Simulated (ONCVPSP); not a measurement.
**neptunium (Np), ONCV: configuration errors across variants**

Np, optimised norm-conserving Vanderbilt (ONCV), made with ONCVPSP 4.0.1 (PBE, scalar-relativistic). Core [Xe] 4f14 5d10, reference 5f4 6s2 6p6 6d1 7s1.75 7p0.25. Waves: 6s+7s: rc 2.35 bohr, ncon 3, nbas 8, qcut 6.5 1/bohr, 2 projectors; 6p+7p: rc 2.90 bohr, ncon 3, nbas 6, qcut 4.7 1/bohr, 2 projectors; 6d: rc 4.00 bohr, ncon 4, nbas 9, qcut 4.7 1/bohr, 2 projectors, debl 1.6 Ha; 5f: rc 1.95 bohr, ncon 4, nbas 9, qcut 7.5 1/bohr, 2 projectors, debl 2.6 Ha. Local part: polynomial inside 1.25 bohr (lpopt 5, dvloc0 0 Ha). Core correction: Teter function, fcfact 2.75, rcfact 1.5.

All-electron excitation energies from the reference (eV): (1) 5f4 6s2 6p6 6d1 7s2 7p0 -0.798; (2) 5f4 6s2 6p6 6d1 7s1 7p0 6.019; (3) 5f4 6s2 6p6 6d1 7s0 7p0 18.274; (4) 5f5 6s2 6p6 6d0 7s2 7p0 -1.779.

2 further variants failed, have other tests or too few solved ones, and are left out.

A true bound ghost makes a file unfit for plane-wave use even where its test errors are small: the radial tests pick states by their node count and pass the ghost by.

Errors AE − PS in meV (a dash: test not solved or not reliable):

```csv
change,(1),(2),(3),(4),bound ghosts,GHOST(+) flags above zero
base,+0.4,-3.8,-11,+33,"s, p",d
"all radii but the core radius scaled by about 1.06 (s 2.50, p 3.08, d 4.26, f 2.08 bohr); local potential polynomial inside 1.32 bohr (lpopt 5, dvloc0 0 Ha)",+0.4,-3.9,-12,+40,s,"p, d"
"all radii but the core radius scaled by about 1.11 (s 2.62, p 3.22, d 4.44, f 2.16 bohr); local potential polynomial inside 1.40 bohr (lpopt 5, dvloc0 0 Ha)",+0.4,-4.0,-14,+46,s,"p, d"
"all radii but the core radius scaled by about 1.22 (s 2.86, p 3.52, d 4.86, f 2.38 bohr); local potential polynomial inside 1.52 bohr (lpopt 5, dvloc0 0 Ha)",+0.4,-5.0,-21,–,s,"p, d"
"all radii but the core radius scaled by about 1.32 (s 3.10, p 3.82, d 5.28, f 2.58 bohr); local potential polynomial inside 1.64 bohr (lpopt 5, dvloc0 0 Ha)",+0.4,-5.4,-22,–,none,"s, d"
```

Task: Give the same row for: all radii but the core radius scaled by about 0.94 (s 2.22, p 2.74, d 3.78, f 1.84 bohr); local potential polynomial inside 1.18 bohr (lpopt 5, dvloc0 0 Ha).

Result: +0.4, -3.8, -11, -4.5; bound ghosts: s, p; GHOST(+) flags above zero: d.

Timing: 6 timed runs behind this needed 5.9 to 6.7 s of wall time each (median 6.3 s), on one thread (processor not recorded).
